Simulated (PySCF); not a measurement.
Ga(H)(Cl)2(NH3) (Cl2GaH4N), SMILES N.[Cl][GaH][Cl] (of its parts, which are bonded in the computed structure), neutral, multiplicity 1. Atoms are numbered in the order given.

```xyz
8

Ga     0.5465     0.0948     0.0000
H      2.0769     0.4296     0.0000
Cl    -0.3830    -0.6882     1.8379
Cl    -0.3830    -0.6882    -1.8379
N     -0.5335     1.9190     0.0000
H     -1.1366     1.9027     0.8360
H      0.0118     2.7916     0.0000
H     -1.1366     1.9027    -0.8360
```

Coordinates come from a PBE-D3(BJ)/def2-SVP optimisation. The structure was generated by enumeration; whether it is a known compound was not checked.

All values below come from PBE-D3(BJ)/def2-SVP in PySCF.

Frequencies are harmonic and unscaled.

Computed normal modes with their intensities:
```json
[
 {"mode": "1", "ν (cm⁻¹)": "118", "IR (km/mol)": "2.9", "moving atoms (share of kinetic energy)": "N 40 %, H 28 %, Cl 23 %, Ga 9 %"},
 {"mode": "2", "ν (cm⁻¹)": "122", "IR (km/mol)": "7.0", "moving atoms (share of kinetic energy)": "Cl 74 %, Ga 17 %"},
 {"mode": "3", "ν (cm⁻¹)": "126", "IR (km/mol)": "0.1", "moving atoms (share of kinetic energy)": "H 95 %"},
 {"mode": "4", "ν (cm⁻¹)": "144", "IR (km/mol)": "10.3", "moving atoms (share of kinetic energy)": "Ga 32 %, Cl 31 %, N 21 %, H 16 %"},
 {"mode": "5", "ν (cm⁻¹)": "350", "IR (km/mol)": "25.0", "moving atoms (share of kinetic energy)": "N 38 %, Ga 26 %, Cl 26 %, H 11 %"},
 {"mode": "6", "ν (cm⁻¹)": "378", "IR (km/mol)": "8.7", "moving atoms (share of kinetic energy)": "Cl 51 %, N 25 %, Ga 17 %"},
 {"mode": "7", "ν (cm⁻¹)": "391", "IR (km/mol)": "68.6", "moving atoms (share of kinetic energy)": "Cl 61 %, Ga 36 %"},
 {"mode": "8", "ν (cm⁻¹)": "509", "IR (km/mol)": "25.8", "moving atoms (share of kinetic energy)": "H 92 %"},
 {"mode": "9", "ν (cm⁻¹)": "565", "IR (km/mol)": "7.0", "moving atoms (share of kinetic energy)": "H 91 %"},
 {"mode": "10", "ν (cm⁻¹)": "639", "IR (km/mol)": "138.1", "moving atoms (share of kinetic energy)": "H 87 %, N 10 %"},
 {"mode": "11", "ν (cm⁻¹)": "645", "IR (km/mol)": "91.7", "moving atoms (share of kinetic energy)": "H 85 %, N 13 %"},
 {"mode": "12", "ν (cm⁻¹)": "1133", "IR (km/mol)": "187.7", "moving atoms (share of kinetic energy)": "H 83 %, N 17 %"},
 {"mode": "13", "ν (cm⁻¹)": "1550", "IR (km/mol)": "22.0", "moving atoms (share of kinetic energy)": "H 95 %"},
 {"mode": "14", "ν (cm⁻¹)": "1572", "IR (km/mol)": "16.5", "moving atoms (share of kinetic energy)": "H 95 %"},
 {"mode": "15", "ν (cm⁻¹)": "1957", "IR (km/mol)": "141.2", "moving atoms (share of kinetic energy)": "H 99 %"},
 {"mode": "16", "ν (cm⁻¹)": "3363", "IR (km/mol)": "10.5", "moving atoms (share of kinetic energy)": "H 98 %"},
 {"mode": "17", "ν (cm⁻¹)": "3491", "IR (km/mol)": "55.5", "moving atoms (share of kinetic energy)": "H 92 %, N 8 %"},
 {"mode": "18", "ν (cm⁻¹)": "3512", "IR (km/mol)": "47.1", "moving atoms (share of kinetic energy)": "H 92 %, N 8 %"}
]
```
